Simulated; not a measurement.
A set of 12 reactions (hydrolysis), with CCSD(T)/CBS values in kJ/mol:

```json
{"reaction": "`C[O][Zr]([Cl])([NH]C(C)C)[O]C` + H₂O → `C[O][Zr]([OH])([NH]C(C)C)[O]C` + HCl", "ΔE": "60.4"}
{"reaction": "`C/C(S)=C\\[SeH]` + H₂O → `C/C(O)=C\\[SeH]` + H₂S", "ΔE": "22.7"}
{"reaction": "`C[S][GeH2][CH3]` + H₂O → `C[S][GeH2][OH]` + CH₄", "ΔE": "-38.9"}
{"reaction": "`C[Si](C)(C)OBF` + H₂O → `C[Si](C)(C)O` + `OBF`", "ΔE": "10.2"}
{"reaction": "`COB(C)[SeH]` + H₂O → `COB(C)O` + H₂Se", "ΔE": "-55.2"}
{"reaction": "`C[N]=[W](=[N]C)([O]C)[O]C` + H₂O → `C[N]=[W]([OH])(=[N]C)[O]C` + CH₃OH", "ΔE": "9.6"}
{"reaction": "`C[Si](F)([SiH3])[SiH3]` + H₂O → `C[Si](O)(F)[SiH3]` + SiH₄", "ΔE": "-113.7"}
{"reaction": "`S[Si]1(Cl)C=N1` + H₂O → `O[Si]1(Cl)C=N1` + H₂S", "ΔE": "-34.8"}
{"reaction": "`FC(F)(F)O[SiH](Cl)Cl` + H₂O → `O[SiH](Cl)Cl` + `OC(F)(F)F`", "ΔE": "-16.1"}
{"reaction": "`C=C[Si](O)(Cl)Cl` + H₂O → `O[Si](O)(Cl)Cl` + `C=C`", "ΔE": "-93.5"}
{"reaction": "`C#[C][Ti]([OH])([OH])[OH]` + H₂O → `[OH][Ti]([OH])([OH])[OH]` + `C#C`", "ΔE": "-83.1"}
{"reaction": "`[NH2][Hf]([OH])([OH])[OH]` + H₂O → `[OH][Hf]([OH])([OH])[OH]` + NH₃", "ΔE": "-64.9"}
```

Isolated molecules relaxed with PBE0-D4/def2-TZVP; ΔE leaves out vibrations. CCSD(T)/CBS is the MP2 limit (def2-TZVPP, def2-QZVPP) plus CCSD(T) − MP2 in def2-TZVPP, frozen cores. This one scheme is used for every species. Double bonds are as drawn, so ΔE can hold a change between cis and trans. DFT in def2-TZVPP. Elements past krypton have def2 core potentials. For Ge, Hf, Se, Ti, W, Zr outer-core shells are correlated without core-valence functions, which leaves a few kJ/mol of doubt a bond. Scalar relativity is left out up to krypton. One conformer a species, not always the lowest.

(1) Give the mean, mean absolute and largest difference (level minus CCSD(T)/CBS, kJ/mol) for: r2SCAN-D4, PBE0-D4, ωB97X-V, HF/def2-TZVPP, MP2/def2-TZVPP, SCS-MP2/def2-TZVPP, CCSD/def2-TZVPP, CCSD(T)/def2-TZVPP, HF/def2-QZVPP, MP2/def2-QZVPP, SCS-MP2/def2-QZVPP, HF/CBS(def2), MP2/CBS(def2), CCSD/CBS(def2). (Best estimate.)

The largest T1 diagnostic in the set is 0.024, for `C#[C][Ti]([OH])([OH])[OH]` (customary mark 0.02).

CCSD(T)/CBS is a level of theory with its own doubt, and the functionals carry their triple-zeta basis error, so these figures describe this set and don't rank the functionals.

Results:

(1) The program gave:
```
             level   mean  mean absolute  largest
         r2SCAN-D4   -5.2            5.3    -10.4
           PBE0-D4   -0.4            4.7     13.6
           ωB97X-V   -7.0            7.0    -16.6
     HF/def2-TZVPP  -16.9           16.9    -30.6
    MP2/def2-TZVPP   -0.6            2.8     -9.2
SCS-MP2/def2-TZVPP   -4.5            4.5    -13.6
   CCSD/def2-TZVPP   -5.5            5.5    -10.4
CCSD(T)/def2-TZVPP   -3.1            3.1     -6.5
     HF/def2-QZVPP  -16.9           16.9    -30.9
    MP2/def2-QZVPP    1.2            3.0      8.8
SCS-MP2/def2-QZVPP   -2.8            3.2    -11.4
      HF/CBS(def2)  -16.8           16.8    -31.0
     MP2/CBS(def2)    2.5            3.4     11.4
    CCSD/CBS(def2)   -2.5            2.5     -4.5
```

Wall-clock times of runs on species here (2 to 25 atoms): PBE0-D4/def2-TZVPP single point (36 runs), 0.2 to 19 s each on 2 to 8 threads, plus one NVIDIA H100 GPU for 8 of the runs; r2SCAN-D4/def2-TZVPP single point (36 runs), 0.45 to 29 s each on 2 to 8 threads, plus one NVIDIA H100 GPU for 8 of the runs; CCSD(T)/def2-QZVPP single point (12 runs), 0.95 s to 1.9 min each on 2 threads, plus one NVIDIA H100 GPU for 2 of the runs; MP2/def2-QZVPP single point (24 runs), 3.6 to 40 s each on 2 to 8 threads, plus one NVIDIA H100 GPU for 9 of the runs; CCSD(T)/def2-TZVPP single point (36 runs), 0.25 s to 5.2 min each on 2 to 8 threads, plus one NVIDIA H100 GPU for 10 of the runs; PBE0-D4/def2-TZVP vibrational analysis (24 runs), 0.8 s to 2.9 min each on 2 to 8 threads, plus one NVIDIA H100 GPU for 2 of the runs. They ran on various AMD EPYC, Arm Neoverse and Intel Xeon processors (where recorded). Some hosts and some GPUs were shared with other jobs. The program was a development build.
